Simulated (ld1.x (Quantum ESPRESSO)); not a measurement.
Building the PAW potential for Sm (PBEsol, non-relativistic).

```
Element                 : samarium
Generator               : ld1.x (Quantum ESPRESSO) 7.5
Type                    : PAW
Functional              : PBEsol
Relativity              : non-relativistic
Frozen core             : [Kr] 4d10 4f6
Valence charge          : 10
Reference configuration : 5s2 5p6 5d0 6s2 6p0
Partial waves           : 5s (bound): rcut 2.00, rcutus 2.35 bohr; 6s (bound): rcut 2.00, rcutus 2.35 bohr; 5p (bound): rcut 2.25, rcutus 2.40 bohr; 6p (bound, empty): rcut 2.25, rcutus 2.40 bohr; 5d (bound, empty): rcut 3.05, rcutus 3.85 bohr; 5d channel at 0.15 Ry: rcut 3.05, rcutus 3.85 bohr; 5f channel at -0.05 Ry: rcut 3.75, rcutus 4.45 bohr
Local potential         : all-electron potential smoothed inside 4.20 bohr (lloc = -1)
Core correction         : Bessel-smoothed model core inside 2.05 bohr
Augmentation charge     : BESSEL, radius 2.10 bohr
```

**Question.** Estimate the cutoffs (Ry, on a coarse ladder) from which the occupation-weighted sum of valence levels, in a spherical-Bessel basis at the reference potential, stays within 10 and 1 mRy of its value at 400 Ry.

**Answer.** 15 Ry and 25 Ry.

**Question.** Does the potential have ghost states?

**Answer.** No extra level below or beside the all-electron valence levels (s, p, d, f tested).

**Question.** Is the overlap operator S = 1 + Σ q|β⟩⟨β| positive definite (Bessel basis up to 400 Ry)?

**Answer.** Yes: its lowest eigenvalue is 0.27 (s channel).

**Question.** Tests: 5s2 5p6 5d0 6s1 6p0; 5s2 5p6 5d0 6s0 6p0; 5s2 5p6 5d0 6s1.5 6p0; 5s2 5p6 5d0 6s0 6p1; 5s2 5p6 5d0 6s1 6p1; 5s2 5p6 5d1 6s0 6p0; 5s2 5p6 5d1 6s1 6p0. Which has the largest error in its energy relative to the reference configuration, and how large is it?

**Answer.** 5s2 5p6 5d0 6s0 6p0, with -35 meV (all-electron minus pseudo) on +15.97 eV.

Timing: the calculation behind this took 10 s (wall time) on one thread (processor not recorded).
